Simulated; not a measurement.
Values are calculated unless marked as measured or tabulated.
Task: The fermium ion Fm21+, [Xe] 4f14 5d10 6s1. Level of theory: non-relativistic Kohn-Sham, exchange-only LDA, spin-polarised, spherical densities, point nucleus (a radial shooting solver on a logarithmic mesh with Libxc functionals). Every spin shell is full or empty, so the densities are truly spherical. Functionals are evaluated on that one density, not self-consistently. Rank these exchange functionals by their error against the exact value of the orbitals, and give that value: LDA, revPBE, RPBE, SOGGA, EV93, SCAN, r2SCAN, MS2.

Result: Exact: -476.110 hartree. From best to worst, with 100 (|E| - |E exact|)/|E exact| (equal figures are ties): SCAN -0.03, r2SCAN -0.27, RPBE -0.28, revPBE -0.31, EV93 -0.56, MS2 -0.72, SOGGA -1.75, LDA -3.61.

Timing: the calculation behind this took 0.38 s of wall time on one thread (processor not recorded).
